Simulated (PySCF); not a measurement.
C5H5Ga, charge +1, doublet (typed; the unrestricted solution is spin-contaminated), at a GFN2-xTB geometry (such geometries of metal compounds can be far from the true shape) (a state made from the parent by changing its charge; the spin is typed, not shown lowest); M062X/STO-3G (PySCF).

Input for PySCF:
```python
from pyscf import gto, scf, dft

mol = gto.M(
    atom='''
Ga    0.936752    0.077768   -1.057980
C    -0.326981   -1.112504    1.295348
C    -1.316632   -0.994856    0.344787
C    -1.619517    0.431706    0.181469
C    -0.805065    1.139229    1.037563
C    -0.024561    0.197289    1.768850
H     0.054603   -2.025821    1.716643
H    -1.871260   -1.793683   -0.118218
H    -2.426178    0.819935   -0.417433
H    -0.841849    2.196390    1.233271
H     0.601920    0.427175    2.615022
''',
    basis='sto-3g',
    charge=1,
    spin=1,
    verbose=3,
)

mf = dft.UKS(mol)
mf.xc = 'm062x'
mf.kernel()
mf.analyze()
```

**Question.** Write the output that PySCF gives for this input, abridged.

**Answer.** 
```
SCF not converged.
SCF energy = -2093.0474637984 after 50 cycles  <S^2> = 0.99038552  2S+1 = 2.2274519
**** MO energy ****
                             alpha | beta                alpha | beta
MO #1   energy= -371.607270907697  | -371.607792786287  occ= 1 | 1
MO #2   energy= -46.0792586842886  | -46.0524366658656  occ= 1 | 1
MO #3   energy= -41.7944006886591  | -41.7620240507665  occ= 1 | 1
MO #4   energy= -41.7924606735775  | -41.7614209248462  occ= 1 | 1
MO #5   energy= -41.743948111087   | -41.7410226146598  occ= 1 | 1
MO #6   energy= -10.6114934272379  | -10.6106327271868  occ= 1 | 1
MO #7   energy= -10.6092835918228  | -10.6088586033878  occ= 1 | 1
MO #8   energy= -10.6072151801848  | -10.6068240416553  occ= 1 | 1
MO #9   energy= -10.5969238969571  | -10.5970738156901  occ= 1 | 1
MO #10  energy= -10.5959954078329  | -10.5961857808507  occ= 1 | 1
MO #11  energy= -5.93114832224149  | -5.86874707888215  occ= 1 | 1
MO #12  energy= -4.25392620740551  | -4.14572290157352  occ= 1 | 1
MO #13  energy= -4.24649656587404  | -4.14055683937222  occ= 1 | 1
MO #14  energy= -4.15193129735711  | -4.12976738280325  occ= 1 | 1
MO #15  energy= -1.15899143846722  | -1.1514514584387   occ= 1 | 1
MO #16  energy= -0.976947686317475 | -0.973167831790952 occ= 1 | 1
MO #17  energy= -0.964168494926219 | -0.952126889017011 occ= 1 | 1
MO #18  energy= -0.945236793072486 | -0.850500326959953 occ= 1 | 1
MO #19  energy= -0.896538032219857 | -0.802246214713246 occ= 1 | 1
MO #20  energy= -0.846330314558379 | -0.797772179671757 occ= 1 | 1
MO #21  energy= -0.841081863140592 | -0.787181488874    occ= 1 | 1
MO #22  energy= -0.825054944077828 | -0.782842759607846 occ= 1 | 1
MO #23  energy= -0.787713141609668 | -0.781146790655516 occ= 1 | 1
MO #24  energy= -0.786374338593091 | -0.767490283415665 occ= 1 | 1
MO #25  energy= -0.771542914235276 | -0.684753710659773 occ= 1 | 1
MO #26  energy= -0.680721723877675 | -0.634890419603693 occ= 1 | 1
MO #27  energy= -0.636989079461771 | -0.616359846080238 occ= 1 | 1
MO #28  energy= -0.62196829812335  | -0.601134533444862 occ= 1 | 1
MO #29  energy= -0.606185750470132 | -0.599514244303806 occ= 1 | 1
MO #30  energy= -0.603979668082175 | -0.547166421233046 occ= 1 | 1
MO #31  energy= -0.549819616547151 | -0.441587386281314 occ= 1 | 1
MO #32  energy= -0.446645790737855 | -0.421521030937478 occ= 1 | 1
MO #33  energy= -0.435242633547803 | -0.244488798993859 occ= 1 | 0
MO #34  energy= -0.219849569874961 | -0.233163567902575 occ= 0 | 0
MO #35  energy= -0.217782322206133 | -0.21735808686503  occ= 0 | 0
MO #36  energy= -0.199390688179445 | -0.206722820153131 occ= 0 | 0
MO #37  energy= -0.0106012926359003 | 0.0085919584256936 occ= 0 | 0
MO #38  energy= -0.00673143352211536 | 0.0150040451399746 occ= 0 | 0
MO #39  energy= 0.238194844861614  | 0.246007858608758  occ= 0 | 0
MO #40  energy= 0.241100706061446  | 0.249547696309956  occ= 0 | 0
MO #41  energy= 0.28906000413018   | 0.297336022013024  occ= 0 | 0

To work with the spin densities directly, `use mulliken_meta_spin()` only printing them here.

 ** Mulliken spin pop alpha/beta on meta-lowdin orthogonal AOs **
 ** Mulliken Spin Density (per atom)  **
spin density of  0 Ga =      0.38190
spin density of  1 C =      0.00956
spin density of  2 C =      0.15606
spin density of  3 C =      0.17310
spin density of  4 C =     -0.00105
spin density of  5 C =      0.30745
spin density of  6 H =     -0.00109
spin density of  7 H =     -0.00640
spin density of  8 H =     -0.00702
spin density of  9 H =     -0.00071
spin density of  10 H =     -0.01179
 ** Mulliken pop alpha/beta on meta-lowdin orthogonal AOs **
 ** Mulliken atomic charges   ( Nelec_alpha | Nelec_beta ) **
charge of  0Ga =      0.56827  (    15.40681     15.02491 )
charge of  1C =     -0.03520  (     3.02238      3.01282 )
charge of  2C =     -0.00258  (     3.07932      2.92326 )
charge of  3C =      0.00218  (     3.08546      2.91236 )
charge of  4C =     -0.03792  (     3.01843      3.01948 )
charge of  5C =      0.02375  (     3.14185      2.83440 )
charge of  6H =      0.09573  (     0.45159      0.45268 )
charge of  7H =      0.09641  (     0.44860      0.45499 )
charge of  8H =      0.09689  (     0.44804      0.45507 )
charge of  9H =      0.09546  (     0.45191      0.45263 )
charge of  10H =      0.09700  (     0.44560      0.45740 )

WARN: System has nonzero charge 1; the dipole moment is origin-dependent.
Location of origin: [0. 0. 0.]

Dipole moment(X, Y, Z, Debye):  0.42566,  0.02580, -0.59564
```

Convergence was not reached.
